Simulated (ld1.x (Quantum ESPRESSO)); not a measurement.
Building the PAW potential for Am (LDA (PZ), scalar-relativistic).

Input for ld1.x (Quantum ESPRESSO) 7.5:

```
&input
   title='Am', zed=95., rel=1, dft='PZ', iswitch=3,
   config='[Rn] 5f7 6d0 7s1 7p0',
   nld=4, rlderiv=4.75, eminld=-3.0, emaxld=5.0, deld=0.02
 /
 &inputp
   pseudotype=3, lpaw=.true., tm=.true., lloc=-1, rcloc=2.35,
   nlcc=.true., new_core_ps=.true.,
   which_augfun='BESSEL', rmatch_augfun=1.40,
   file_pseudopw='Am.UPF', file_wfcaegen='ae.wfc', file_wfcncgen='nc.wfc', file_beta='beta', file_chi='chi', file_wfcusgen='us.wfc'
 /
8
7S  1  0   1.00   0.00  3.25  3.55  0.0
7S  1  0   0.00  -0.25  3.25  3.55  0.0
7P  2  1   0.00   0.00  3.30  4.40  0.0
7P  2  1   0.00   0.55  3.30  4.40  0.0
6D  3  2   0.00   0.00  3.20  4.25  0.0
6D  3  2   0.00   4.15  3.20  4.25  0.0
5F  4  3   7.00   0.00  1.65  1.85  0.0
5F  4  3   0.00  -0.35  1.65  1.85  0.0
 &test
   configts(1)='5f7 6d0 7s1 7p0'
 /
```

Command:

```bash
ld1.x < Am.in > Am.out
```

The program printed (shortened: banner, matrices, multipoles, cross overlaps and the repeated all-electron block are left out):

```
Program LD1 v.7.5
     --------------------------- All-electron run ----------------------------

     Am
     scalar relativistic calculation

     atomic number is 95.00
     dft =PZ   lsd =0 sic =0 latt =0  beta=0.20 tr2=1.0E-14
     Exchange-correlation= PZ
                           (   1   1   0   0   0   0   0)
     mesh =1293 r(mesh) =  99.09937 a.u. xmin = -7.00 dx = 0.01250
     1 Ry =  13.60569312 eV, c = 137.03599908

     n l     nl                  e(Ry)          e(Ha)          e(eV)
     1 0     1S 1( 2.00)     -9229.6173     -4614.8087   -125575.3412
     2 0     2S 1( 2.00)     -1747.5261      -873.7631    -23776.3042
     2 1     2P 1( 6.00)     -1433.9739      -716.9869    -19510.2085
     3 0     3S 1( 2.00)      -446.0235      -223.0117     -6068.4586
     3 1     3P 1( 6.00)      -359.7425      -179.8712     -4894.5457
     4 0     4S 1( 2.00)      -115.9969       -57.9984     -1578.2179
     4 1     4P 1( 6.00)       -87.8705       -43.9352     -1195.5384
     3 2     3D 1(10.00)      -288.8685      -144.4343     -3930.2568
     5 0     5S 1( 2.00)       -26.4352       -13.2176      -359.6690
     5 1     5P 1( 6.00)       -17.5710        -8.7855      -239.0663
     4 2     4D 1(10.00)       -60.9607       -30.4804      -829.4127
     6 0     6S 1( 2.00)        -4.2247        -2.1124       -57.4800
     5 2     5D 1(10.00)        -8.6381        -4.3191      -117.5273
     4 3     4F 1(14.00)       -32.8812       -16.4406      -447.3710
     6 1     6P 1( 6.00)        -2.1631        -1.0816       -29.4309
     5 3     5F 1( 7.00)        -0.6640        -0.3320        -9.0342
     6 2     6D 1( 0.00)        -0.5148        -0.2574        -7.0042
     7 0     7S 1( 1.00)        -0.6863        -0.3432        -9.3377
     7 1     7P 1( 0.00)        -0.3835        -0.1917        -5.2178

     final scf error:  6.8E-15 reached in  33 iterations

     Etot =  -60750.500412 Ry,  -30375.250206 Ha, -826552.665668 eV

     Ekin =   72582.169258 Ry,   36291.084629 Ha,  987530.721130 eV
     Encl = -154832.815495 Ry,  -77416.407747 Ha,-2106607.772990 eV
     Eh   =   22471.298015 Ry,   11235.649007 Ha,  305737.584861 eV
     Exc  =    -971.152190 Ry,    -485.576095 Ha,  -13213.198669 eV

     normalization and overlap integrals

     s(1S/1S) =  1.000000  <r> =   0.0130  <r2> =    0.0002  r(max) =   0.0076
     s(2S/2S) =  1.000000  <r> =   0.0545  <r2> =    0.0035  r(max) =   0.0460
     s(2P/2P) =  1.000000  <r> =   0.0513  <r2> =    0.0032  r(max) =   0.0396
     s(3S/3S) =  1.000000  <r> =   0.1409  <r2> =    0.0227  r(max) =   0.1298
     s(3P/3P) =  1.000000  <r> =   0.1459  <r2> =    0.0247  r(max) =   0.1331
     s(4S/4S) =  1.000000  <r> =   0.3040  <r2> =    0.1043  r(max) =   0.2890
     s(4P/4P) =  1.000000  <r> =   0.3291  <r2> =    0.1229  r(max) =   0.3115
     s(3D/3D) =  1.000000  <r> =   0.1329  <r2> =    0.0206  r(max) =   0.1090
     s(5S/5S) =  1.000000  <r> =   0.6253  <r2> =    0.4370  r(max) =   0.5967
     s(5P/5P) =  1.000000  <r> =   0.7064  <r2> =    0.5600  r(max) =   0.6677
     s(4D/4D) =  1.000000  <r> =   0.3407  <r2> =    0.1335  r(max) =   0.3154
     s(6S/6S) =  1.000000  <r> =   1.3839  <r2> =    2.1418  r(max) =   1.2632
     s(5D/5D) =  1.000000  <r> =   0.8244  <r2> =    0.7721  r(max) =   0.7472
     s(4F/4F) =  1.000000  <r> =   0.3339  <r2> =    0.1301  r(max) =   0.2715
     s(6P/6P) =  1.000000  <r> =   1.7414  <r2> =    3.4221  r(max) =   1.5237
     s(5F/5F) =  1.000000  <r> =   1.3460  <r2> =    2.2966  r(max) =   0.9595
     s(6D/6D) =  1.000000  <r> =   3.0393  <r2> =   10.8588  r(max) =   2.3306
     s(7S/7S) =  1.000000  <r> =   3.6742  <r2> =   15.1210  r(max) =   3.2256
     s(7P/7P) =  1.000000  <r> =   4.9909  <r2> =   27.9188  r(max) =   4.4089

     ------------------------ End of All-electron run ------------------------

     --------------------- Generating PAW atomic setup --------------------

      Generating local potential from pseudized AE potential:
      Matching radius rcloc =   2.3500

      Local pseudo, rcloc= 2.331 Estimated cut-off energy=     4.46 Ry

      Computing core charge for nlcc:

       r > 2.30 : true rho core
      Core charge pseudized with two Bessel functions
      Integrated core pseudo-charge :  11.63
      Wfc-us  7S rcutus= 3.565  Estimated cut-off energy=     3.65 Ry
      Wfc-us  7S rcutus= 3.565  Estimated cut-off energy=     4.46 Ry
      Wfc-us  7P rcutus= 4.354  Estimated cut-off energy=     3.93 Ry
      Wfc-us  7P rcutus= 4.354  Estimated cut-off energy=     6.19 Ry
      Wfc-us  6D rcutus= 4.247  Estimated cut-off energy=     6.54 Ry
      Wfc-us  6D rcutus= 4.247  Estimated cut-off energy=     6.45 Ry
      Wfc-us  5F rcutus= 1.861  Estimated cut-off energy=    45.95 Ry
      Wfc-us  5F rcutus= 1.861  Estimated cut-off energy=    48.92 Ry

     Required augmentation: BESSEL   radius:    1.400000
     Suggested rho cutoff for augmentation:  77.37 Ry

     Estimated PAW energy = -996.256612 Ryd

     ------------------- End of pseudopotential generation -------------------

     Computing logarithmic derivative in   4.72276
     Computing logarithmic derivative in   4.72276
     Computing the partial wave expansion
     R is outside the sphere for l=    0 j= 0.00
     R is outside the sphere for l=    0 j= 0.00
     R is outside the sphere for l=    1 j= 0.00
     R is outside the sphere for l=    1 j= 0.00
     R is outside the sphere for l=    2 j= 0.00
     R is outside the sphere for l=    2 j= 0.00
     R is outside the sphere for l=    3 j= 0.00
     R is outside the sphere for l=    3 j= 0.00

     ---------------------- Testing the pseudopotential ----------------------

     Am
     scalar relativistic calculation

     atomic number is 95.00   valence charge is  9.00
     dft = SLA  PZ   NOGX NOGC   lsd =0 sic =0 latt =0  beta=0.20 tr2=1.0E-14
     mesh =1293 r(mesh) =  99.09937 xmin = -7.00 dx = 0.01250

     n l     nl             e AE (Ry)        e PS (Ry)    De AE-PS (Ry)
     4 3     5F   1( 7.00)       -0.66400       -0.66400        0.00000
     3 2     6D   1( 0.00)       -0.51480       -0.51480        0.00000
     1 0     7S   1( 1.00)       -0.68631       -0.68631        0.00000
     2 1     7P   1( 0.00)       -0.38350       -0.38350        0.00000

     eps = 1.3E-16  iter =  4

     Etot =  -60750.500412 Ry,  -30375.250206 Ha, -826552.665668 eV
     Etotps =  -996.256613 Ry,    -498.128307 Ha,  -13554.761754 eV

     Ekin =     193.454219 Ry,      96.727109 Ha,    2632.078735 eV
     Encl =    -256.742484 Ry,    -128.371242 Ha,   -3493.159454 eV
     Ehrt =      38.183838 Ry,      19.091919 Ha,     519.517576 eV
     Ecxc =    -971.152185 Ry,    -485.576093 Ha,  -13213.198611 eV
     (Ecc =     -12.724128 Ry,      -6.362064 Ha,    -173.120576 eV)

     ---------------------- End of pseudopotential test ----------------------
```

Note: ghost states, extra bound levels that the all-electron valence spectrum of the same l lacks: s at -61.9 eV, p at -12.9 eV. A true bound ghost makes a file unfit for plane-wave use.

Generation and configuration tests took about 9 s on one core of a shared server CPU.

Transferability test of the new file with ld1.x, input:

```
&input
   title='Am', zed=95., rel=1, dft='PZ', iswitch=2,
   config='[Rn] 5f7 6d0 7s1 7p0'
 /
 &test
   file_pseudo='Am.UPF', nconf=10,
   configts(1)='5f7 6d0 7s1 7p0',
   configts(2)='5f7 6d0 7s2 7p0',
   configts(3)='5f7 6d0 7s0 7p0',
   configts(4)='5f6 6d0 7s0 7p0',
   configts(5)='5f7 6d0 7s0 7p2',
   configts(6)='5f6 6d1 7s2 7p0',
   configts(7)='5f6 6d1 7s1 7p0',
   configts(8)='5f7 6d0.5 7s1.5 7p0',
   configts(9)='5f7 6d0 7s1 7p0', lsdts(9)=1,
   configts(10)='5f7 6d0 7s2 7p0', lsdts(10)=1
 /
```

```bash
ld1.x < Am.test.in > Am.test.out
```

Pseudopotential blocks of its output, shortened (energy terms left out; the distinct warnings before each block abridged to one line each):

```
     ---------------------- Testing the pseudopotential ----------------------

     n l     nl             e AE (Ry)        e PS (Ry)    De AE-PS (Ry)
     4 3     5F   1( 7.00)       -0.66400       -0.66400        0.00000
     3 2     6D   1( 0.00)       -0.51480       -0.51480        0.00000
     1 0     7S   1( 1.00)       -0.68631       -0.68631        0.00000
     2 1     7P   1( 0.00)       -0.38350       -0.38350        0.00000

     eps = 1.2E-16  iter =  4

     Etot =  -60750.500412 Ry,  -30375.250206 Ha, -826552.665668 eV
     Etotps =  -996.256613 Ry,    -498.128307 Ha,  -13554.761754 eV

     ---------------------- End of pseudopotential test ----------------------

          BEWARE! Errors in PS-KS equations
     Warning: n=1, l=0 expected 0 nodes, found 1
     Warning: n=2, l=1 expected 0 nodes, found 4
     Warning: n=3, l=2 expected 0 nodes, found 4
     ---------------------- Testing the pseudopotential ----------------------

     n l     nl             e AE (Ry)        e PS (Ry)    De AE-PS (Ry)
     4 3     5F   1( 7.00)       -0.19725       -0.01775       -0.17950  !
     3 2     6D   1( 0.00)       -0.09952       -0.09952        0.00000
     1 0     7S   1( 2.00)       -0.29937       -0.29937        0.00000
     2 1     7P   1( 0.00)       -0.07355       -0.07355        0.00000

     eps = 1.3E-27  iter =  7

     Etot =  -60750.988905 Ry,  -30375.494453 Ha, -826559.311964 eV
     Etotps =  -954.084315 Ry,    -477.042158 Ha,  -12980.978410 eV
     dEtot_ae =      -0.488494 Ry
     dEtot_ps =      42.172298 Ry,   Delta E=     -42.660792 Ry

     ---------------------- End of pseudopotential test ----------------------

          ---------------------- Testing the pseudopotential ----------------------

     n l     nl             e AE (Ry)        e PS (Ry)    De AE-PS (Ry)
     4 3     5F   1( 7.00)       -1.19761       -1.21471        0.01710  !
     3 2     6D   1( 0.00)       -0.98330       -1.05235        0.06905  !
     1 0     7S   1( 0.00)       -1.09755       -1.09971        0.00215
     2 1     7P   1( 0.00)       -0.71118       -0.71011       -0.00107

     eps = 7.0E-17  iter =  9

     Etot =  -60749.608194 Ry,  -30374.804097 Ha, -826540.526435 eV
     Etotps =  -995.363023 Ry,    -497.681512 Ha,  -13542.603837 eV
     dEtot_ae =       0.892217 Ry
     dEtot_ps =       0.893590 Ry,   Delta E=      -0.001373 Ry

     ---------------------- End of pseudopotential test ----------------------

          ---------------------- Testing the pseudopotential ----------------------

     n l     nl             e AE (Ry)        e PS (Ry)    De AE-PS (Ry)
     4 3     5F   1( 6.00)       -2.18998       -2.32533        0.13536  !
     3 2     6D   1( 0.00)       -1.70394       -1.23563       -0.46831  !
     1 0     7S   1( 0.00)       -1.69431       -1.73834        0.04403  !
     2 1     7P   1( 0.00)       -1.20130       -1.20130        0.00000

     eps = 2.4E-17  iter =  9

     Etot =  -60747.922526 Ry,  -30373.961263 Ha, -826517.591745 eV
     Etotps =  -993.609321 Ry,    -496.804660 Ha,  -13518.743503 eV
     dEtot_ae =       2.577886 Ry
     dEtot_ps =       2.647293 Ry,   Delta E=      -0.069407 Ry

     ---------------------- End of pseudopotential test ----------------------

          ---------------------- Testing the pseudopotential ----------------------

     n l     nl             e AE (Ry)        e PS (Ry)    De AE-PS (Ry)
     4 3     5F   1( 7.00)       -0.41945       -0.41688       -0.00258
     3 2     6D   1( 0.00)       -0.26432       -0.26176       -0.00256
     1 0     7S   1( 0.00)       -0.43557       -0.43605        0.00048
     2 1     7P   1( 2.00)       -0.16874       -0.16921        0.00047

     eps = 4.9E-15  iter = 16

     Etot =  -60750.497950 Ry,  -30375.248975 Ha, -826552.632175 eV
     Etotps =  -996.254603 Ry,    -498.127302 Ha,  -13554.734402 eV
     dEtot_ae =       0.002462 Ry
     dEtot_ps =       0.002010 Ry,   Delta E=       0.000451 Ry

     ---------------------- End of pseudopotential test ----------------------
```

The test run then stopped with an error in new_paw_hamiltonian: “negative rho”.
